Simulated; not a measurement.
Gas-phase electronic energies from the program, PBE0-D4/def2-TZVP geometries. CCSD(T)/CBS is the MP2 limit (def2-TZVPP, def2-QZVPP) plus CCSD(T) − MP2 in def2-TZVPP, frozen cores. This one scheme is used for every species. Functionals use def2-TZVPP. One conformer a species, not always the lowest.

`BN(C)BC` + PH₃ → `CBP` + `BNC`  (ligand exchange at a B–N bond)

```tsv
level	ΔE (eV)
PBE-D4	0.55
PBE0-D4	0.61
ωB97M-V	0.73
PBE	0.52
r2SCAN	0.60
HF/def2-TZVPP	0.76
CCSD/def2-TZVPP	0.74
MP2/CBS(def2)	0.73
```

**Question.** What does CCSD(T)/CBS give? (Best estimate.)

**Answer.** The calculation gave: +0.71 eV. The listed levels differ from it by -0.16, -0.10, 0.02, -0.19, -0.11, 0.05, 0.03, 0.02 eV.

Largest T1 diagnostic among the species: 0.015.

From PBE to PBE0 (25 % exact exchange), in def2-TZVPP and without D4, ΔE moves by +0.06 eV. The D4 term adds +0.05 eV with B3LYP and +0.03 eV with PBE0; it sums over pairs of atoms, weighted by their polarisabilities, and B3LYP, whose exchange is more repulsive, gets the larger term.

B3LYP here is the variant with VWN-RPA as its local correlation; programs differ in this.

CCSD(T)/CBS has its own doubt, a few kJ/mol and more with outer-core shells, so smaller differences from it don't rank the levels.

Wall times of runs on species here (4 to 14 atoms): PBE0-D4/def2-TZVPP single point (4 runs), 0.65 to 3.1 s each; PBE0-D4/def2-TZVP vibrational analysis (3 runs), 8.5 to 62 s each. They ran on 2 to 4 threads of various Arm Neoverse and Intel Xeon processors (where recorded). Some hosts were shared, and the program was a development build.
